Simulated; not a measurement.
`F[SiH2]C[SiH3]` + `N[Si@H](O)[Si@H](N)O` → `O[SiH2]C[SiH2]F` + `N[SiH2][SiH](N)O`  (redistribution)

Program: an electronic-structure code. Geometries: PBE0-D4/def2-TZVP. ΔE: electronic, gas phase. CBS: MP2 limit from def2 TZ/QZ plus the TZ coupled-cluster correction, frozen cores. Each species was taken in one conformer, which may not be the lowest.

| species | HF/def2-TZVPP energy (Eh) |
| --- | --- |
| `F[SiH2]C[SiH3]` | -719.40756 |
| `N[Si@H](O)[Si@H](N)O` | -841.46051 |
| `O[SiH2]C[SiH2]F` | -794.36201 |
| `N[SiH2][SiH](N)O` | -766.50429 |

Work out ΔE.

ΔE = (-794.36201) + (-766.50429) − (-719.40756) − (-841.46051) = 0.00177 Eh = +4.6 kJ/mol. CCSD(T)/CBS gives +11.0 kJ/mol.

Largest T1 diagnostic among the species: 0.012.

In def2-TZVPP, CCSD(T) changes the Hartree–Fock value by +7.2 kJ/mol (the triples alone add +1.6 kJ/mol) and MP2 changes it by +6.8 kJ/mol.

Wall-clock times of runs on species here: CCSD(T)/def2-TZVPP single point (4 runs), 9 s to 4.4 min each. They ran on 2 to 4 threads of various AMD EPYC and Arm Neoverse processors, plus one NVIDIA H100 GPU for one of the runs. Shared hosts and GPUs; development build.
